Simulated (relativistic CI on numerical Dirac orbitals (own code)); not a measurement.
Sg24+: sensitivity of the levels to the model

Base calculation: Dirac-Coulomb-Breit CI, separate exchange-only KLI orbitals for each configuration, a model potential for QED, unscaled Slater integrals.

CI space (outside the closed core [Xe] 4f14): 5d¹⁰5f²6s², 5d¹⁰5f³6s, 5d¹⁰5f²6s6p, 5d¹⁰5f6s²6p, 5d¹⁰5f²6s6d, 5d¹⁰5f6s²5g, 5d¹⁰5f6s6p², 5d⁹5f³6s², 5d¹⁰5f³6d, 5d¹⁰5f²6s6f, 5d¹⁰5f6s²6d, 5d¹⁰5f³5g, 5d¹⁰6s²6p6d, 5d¹⁰6s²5g6p, 5d¹⁰5f²6p6d, 5d¹⁰5f²6s5g, 5d¹⁰5f²5g6p, 5d¹⁰5f6s²7s, 5d¹⁰5f²6s7s, 5d¹⁰5f6s6p6f, 5d¹⁰5f6s6d², 5d¹⁰5f³6g, 5d¹⁰6s²6p6g, 5d¹⁰5f⁴, 5d⁹5f⁵. Double excitations out of closed p, d and f shells are left out; levels of such configurations are missing from the list, as are those of other unlisted configurations, and high levels can miss mixing partners.

Variants: (1) Breit term removed; (2) only the first 3 configurations. Shifts of the energy above 5d¹⁰5f²6s² ³H4, in cm⁻¹, for the lowest level and the first level of each name with at least 55 % of one term (blank where a level changes its place among those of its configuration and J or its character, or is not in the variant):

```
         Level      Base     Δ(1)     Δ(2)
5d¹⁰5f²6s² ³H4       0.0      0.0      0.0
5d¹⁰5f²6s² ³F2   14544.3   -106.6   +595.8
5d¹⁰5f³6s ⁵I°4   20066.9  +4191.3  +1498.3
5d¹⁰5f²6s² ³H5   41022.7  +1367.2     +3.7
5d¹⁰5f²6s² ³F3   49719.9  +1206.1   +349.7
5d¹⁰5f²6s² ³P0   54669.2    -91.3  +1752.9
5d¹⁰5f³6s ⁵I°6   59814.2  +5626.8  +2119.0
5d¹⁰5f³6s ⁵G°2   62382.2  +4128.3  +2539.4
5d¹⁰5f²6s² ³H6   66222.5  +1850.4   +305.4
5d¹⁰5f³6s ⁵I°7   78898.9  +6142.9  +2223.3
5d¹⁰5f²6s² ³P1   81682.4  +1030.0  +1167.5
5d¹⁰5f³6s ⁵G°4   93818.5  +5440.2  +2731.2
5d¹⁰5f²6s² ³F4   93952.9  +2602.6   +211.0
5d¹⁰5f³6s ³G°3   94212.5  +5246.3  +3104.7
5d¹⁰5f²6s² ¹I6   97523.8  +2466.5   +491.9
   5d¹⁰5f⁴ ⁵I4   98418.6  +8544.1         
5d¹⁰5f³6s ⁵D°0  100478.4  +5232.6  +2411.4
5d¹⁰5f³6s ³D°1  115168.0  +5304.8  +3561.0
   5d¹⁰5f⁴ ⁵I5  127453.5  +9834.3         
5d¹⁰5f³6s ⁵D°4  137268.4  +6203.7  +2966.7
```

At this charge transitions that keep the count of f electrons are usually good to a few per cent. Terms inside the open d or f shell come out 10 to 20 % too wide with unscaled integrals. Levels that differ in their count of f electrons can be misplaced by several ten thousand cm⁻¹, since the correlation energy of f electrons is missing or only estimated; rates across such gaps can be off by orders of magnitude.

Ionisation energy from one configuration of each of the two ions, the ground ones as tabulated or assumed: base 583.441 eV.

LS names give the leading component of a level, which can be under half, so a name can repeat, a term be missing and a line seem to break the LS rules.

Cost: 3 timed runs behind this took 0.43 to 8.3 s of wall time each, on one thread of AMD EPYC 9R45 (Zen 5) or Arm Neoverse V2. The hosts were shared with other jobs, which can slow a run.
